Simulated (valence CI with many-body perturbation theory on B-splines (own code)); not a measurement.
Results of a calculation; reference values are marked as such.
U IV: what each term of the Hamiltonian does

Method: configuration interaction combined with many-body perturbation theory (CI+MBPT): three valence electrons over a frozen Dirac-Fock core [Rn], radial functions for each j: 8 s, 8 p, 9 d, 9 f, 6 g, 3 h, 2 i, with the one-electron correlation potential Σ1, the two-electron term Σ2, the three-electron term Σ3, Breit, model QED; the open f shell's mean field enters the energy denominators; selected CI, second order for the rest, scaled by the run's own slope (own B-spline code, finite nucleus).

With an open or low-lying f shell, different configurations can be misplaced against each other by up to about 5,000 cm⁻¹. No measured spectrum was set against this ion. As an estimate, terms of the open shell hold to a few per cent of their energy, and close levels can change places. Core correlation moves these levels by up to 37000 cm⁻¹, and in measured spectra 5 to 20 % of such shifts remained as error; rates that hang on mixing are uncertain with them.

Each rung adds one term. CI alone is the Dirac-Coulomb CI over the frozen core; QED comes last and gives the full result, which names the levels. Energies are above 5f3 4I°_9/2 on the same rung, in cm⁻¹. A blank means that the level has no clear partner on that rung.

Names give the largest LS component (configuration and term), which can be under half, so a name can repeat, a term be missing and a line seem to break the LS rules; names also repeat where a configuration has a term twice. Letters in brackets count levels of one name in rising energy.

| Level | CI alone |
| --- | --- |
| 5f3 4I°_11/2 | 3519 |
| 5f3 4F°_3/2 | 5864 |
| 5f3 4I°_13/2 | 6726 |
| 5f3 2H°_9/2 [a] | 7093 |
| 5f3 4F°_5/2 | 8143 |
| 5f3 4I°_15/2 | 9678 |
| 5f3 4S°_3/2 | 9450 |
| 5f3 4F°_7/2 | 9059 |
| 5f3 4G°_5/2 | 9883 |
| 5f3 4G°_7/2 | 11489 |
| 5f3 4F°_9/2 | 11881 |
| 5f3 2H°_11/2 [a] | 12191 |
| 5f3 2K°_13/2 | 15667 |
| 5f3 2D°_3/2 [a] | 13796 |
| 5f3 2G°_7/2 [a] | 13649 |
| 5f3 2P°_1/2 | 14221 |

Question: What do these energies become with core correlation, Breit and QED?

Answer: 5f3 4I°_11/2 4679 (+1160); 5f3 4F°_3/2 7793 (+1929); 5f3 4I°_13/2 8793 (+2068); 5f3 2H°_9/2 [a] 10333 (+3240); 5f3 4F°_5/2 11010 (+2867); 5f3 4I°_15/2 12437 (+2759); 5f3 4S°_3/2 12493 (+3044); 5f3 4F°_7/2 12607 (+3548); 5f3 4G°_5/2 12948 (+3066); 5f3 4G°_7/2 15139 (+3650); 5f3 4F°_9/2 16083 (+4202); 5f3 2H°_11/2 [a] 16937 (+4746); 5f3 2K°_13/2 17879 (+2212); 5f3 2D°_3/2 [a] 18040 (+4244); 5f3 2G°_7/2 [a] 18611 (+4963); 5f3 2P°_1/2 19166 (+4944).

Question: How does the ionisation energy move along the ladder, and which term matters most?

Answer: CI alone 27.284, + Σ1 29.677, + Σ2 33.009, + Σ3 33.030, + Breit 33.120, + QED 33.147 eV. The largest step is Σ2, 3.332 eV. NIST lists 36.7 ± 1 eV (measured), further off than its uncertainty and the later steps.

Timing: the calculation behind this needed 5.5 min on one thread of Intel Xeon at 2.3 GHz. The host was shared with other jobs, which can slow a run.
